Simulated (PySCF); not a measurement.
Mean polarisability (bohr³) of eight silicon and germanium compounds: PBE beside ωB97X, computed with PySCF for isolated molecules in the bases named; differences from unrounded values. The eight are the first of their class met in an unordered collection, after screening for sound electronic states; none was chosen by its value. Each molecule has one DFT geometry for both levels.

```json
[
 {"molecule": "GeH7NSi2, SMILES [NH]1[SiH2][SiH2][GeH2]1", "basis": "def2-TZVP", "ωB97X": "91.9", "PBE": "96.3", "difference": "4.5"},
 {"molecule": "C₃H₁₀OSi₂, SMILES CC(=O)[SiH2]C[SiH3]", "basis": "def2-TZVP", "ωB97X": "92.0", "PBE": "98.7", "difference": "6.8"},
 {"molecule": "C4H11FSi, SMILES C([C@@H](F)[SiH3])CC", "basis": "def2-TZVP", "ωB97X": "77.0", "PBE": "81.3", "difference": "4.3"},
 {"molecule": "C₂H₉ClOSi₂, SMILES C[Si@@H](Cl)[C@@H](O)[SiH3]", "basis": "def2-TZVP", "ωB97X": "90.3", "PBE": "95.7", "difference": "5.5"},
 {"molecule": "C3H6F2Si, SMILES F/C(=C\\[SiH2]F)C", "basis": "def2-TZVP", "ωB97X": "61.1", "PBE": "64.1", "difference": "3.0"},
 {"molecule": "Si(Cl)(OH)2(OMe) (CH5ClO3Si), SMILES CO[Si](O)(O)Cl", "basis": "def2-TZVP", "ωB97X": "55.0", "PBE": "58.4", "difference": "3.4"},
 {"molecule": "FGeH7Si2, SMILES F[SiH2][SiH2][GeH3]", "basis": "def2-TZVP", "ωB97X": "88.8", "PBE": "93.6", "difference": "4.8"},
 {"molecule": "CH₅F₃Si₂, SMILES C[Si@H](F)[SiH](F)F", "basis": "def2-TZVP", "ωB97X": "60.8", "PBE": "64.6", "difference": "3.8"}
]
```

PBE lies below ωB97X in 0 and above it in 8 of the eight; the mean signed difference is 4.5 and the largest 6.8 bohr³.
